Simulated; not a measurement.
Results of a calculation; reference values are marked as such.
All-electron atom: Fm IV in [Rn] 5f11. Level of theory: Dirac Kohn-Sham, LB94 model potential, spin-unpolarised, spherical densities, finite nucleus; open shells fill j = l - 1/2 first; Fermi nuclear charge, rms radius 5.89 fm (estimated from 0.836 A^(1/3) + 0.57 fm) (a radial shooting solver on a logarithmic mesh with Libxc functionals).

Radial electron density D(r) = 4 pi r^2 rho(r):

r (bohr)  D(r) (e/bohr)
0.001207          45.68
0.001394          53.69
0.001623          63.26
0.001874          73.35
0.002165          84.36
0.00252           96.81
0.00291           109.1
0.003361          121.5
0.003913          134.1
0.004519          144.9
0.005219          153.9
0.006075          160.6
0.007016          163.7
0.008103          163.4
0.009433          159.7
0.01089           153.9
0.01258           147.6
0.01465           142.7
0.01692           142.2
0.01954           147.4
0.02274           159.2
0.02627           174.2
0.03033           188.5
0.03531           197.2
0.04078           195.6
0.0471            184.9
0.05483           169.9
0.06332           161.6
0.07313           165.4
0.08514           180.6
0.09832           194.0
0.1136            192.9
0.1322            171.5
0.1527            144.0
0.1763            128.0
0.2053            132.2
0.237             144.2
0.2738            143.5
0.3187            120.1
0.3681            87.80
0.4251            63.22
0.4948            53.06
0.5715            51.58
0.66              48.72
0.7684            41.13
0.8874            32.30
1.025             24.70
1.193             18.53
1.378             13.68
1.591             9.376
1.852             5.562
2.139             2.930
2.471             1.304
2.876            0.4487
3.322            0.1294
3.836           0.02879
4.466          0.004286
5.158         0.0005035

D(r) has 4 maxima, at r = 0.00748, 0.0370, 0.105, 0.255 bohr, and minima at 0.0160, 0.0654, 0.184 bohr, inside which lie 2.13, 10.80, 30.32 electrons.

Run time: the run behind this took 0.19 s on one thread (processor not recorded).
